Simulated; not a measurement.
Question: Isoelectronic series with 79 electrons, all held in the configuration [Xe] 4f14 5d10 6s1, which need not be the ground one along the series. Method: Dirac Kohn-Sham, LDA (Slater exchange, Perdew-Wang correlation), spin-unpolarised, spherical densities, finite nucleus; Fermi nuclear charge, rms radius of each element as measured or else 0.836 A^(1/3) + 0.57 fm; computed with a radial shooting solver on a logarithmic mesh with Libxc functionals. Total energies (hartree) and mean radii <r> (bohr):

ion    E (hartree)   6s1/2   5d5/2   5d3/2   5p3/2
Au     -19033.2538   2.838   1.659   1.572   1.103
Ac10+  -25736.4218   1.439  0.9453  0.9198  0.8198
Pu15+  -29593.9404   1.203  0.8091  0.7873  0.7257
Es20+  -33825.8588   1.038  0.7117  0.6919  0.6516
Rf25+  -38465.7716  0.9132  0.6374  0.6187  0.5915
Mt30+  -43561.7225  0.8141  0.5782  0.5602  0.5417
Fl35+  -49174.1812  0.7325  0.5297  0.5120  0.4996

Estimate the row of Po5+.

Answer: E (hartree) -22223.1495; 6s1/2 1.829; 5d5/2 1.161; 5d3/2 1.127; 5p3/2 0.9430.

Timing: 8 timed runs behind this took 0.2 to 0.23 s of wall time each (median 0.22 s), on one thread (processor not recorded).
